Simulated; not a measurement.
The numbers below are computed, except where a source is named.
Ba2+, configuration [Kr] 4d10 5s1 5p6 6s1 (not the ground configuration).

Level of theory: non-relativistic Kohn-Sham, BP86, spin-polarised, spherical densities, point nucleus; open shells are filled with parallel spins first (spin-orbit coupling, left out, can overturn this in heavy ions); relativity is left out, which matters for an element this heavy (a radial shooting solver on a logarithmic mesh with Libxc functionals).

Energy parts (eV):
total: -214568.22
kinetic: 214494.49
electron-nucleus: -507151.63
Hartree: 83311.98
exchange-correlation: -5223.05

Orbitals (lengths in bohr, moments of r in powers of bohr; <r^-3> diverges for s and p1/2):
orbital  occ.  eigenvalue (eV)  <r^-3>      <r^4>
1s up       1        -35591.46       -  2.446e-06
1s down     1        -35591.37       -  2.446e-06
2s up       1        -5489.320       -  0.0004278
2s down     1        -5489.264       -  0.0004278
2p up       3        -5180.777    5839  0.0002766
2p down     3        -5180.717    5839  0.0002766
3s up       1        -1173.037       -    0.01725
3s down     1        -1172.955       -    0.01725
3p up       3        -1041.046    1123    0.01628
3p down     3        -1040.963    1123    0.01628
3d up       5        -795.3128   185.4    0.01271
3d down     5        -795.2369   185.4    0.01271
4s up       1        -244.1382       -     0.4529
4s down     1        -243.9646       -     0.4519
4p up       3        -195.9448   234.5     0.5425
4p down     3        -195.7566   234.6     0.5405
4d up       5        -112.1381   31.44     0.8766
4d down     5        -111.8870   31.51     0.8684
5s up       1         -48.7114       -      14.06
5s down     0         -47.7430       -      14.14
5p up       3         -35.6721   35.43      22.66
5p down     3         -34.7425   35.18      22.78
6s up       1         -14.4249       -      372.5
6s down     0         -13.5381       -      399.6

The highest occupied level is 6s up at -14.425 eV. The configuration is held as typed, so some empty levels lie below it. The spin density at the nucleus is 55.12 e/bohr^3 (1s 0.17, 2s 0.06, 3s 0.00, 4s 0.00, 5s 46.27, 6s 8.61). Virial ratio -V/T = 2.00034. Summed over all electrons, <r^2> = 56.68 bohr^2, which gives a Langevin (diamagnetic) susceptibility term of -44.9 x 10^-6 cm^3/mol.

Run time: the calculation behind this took 0.18 s of wall time on one thread (processor not recorded).
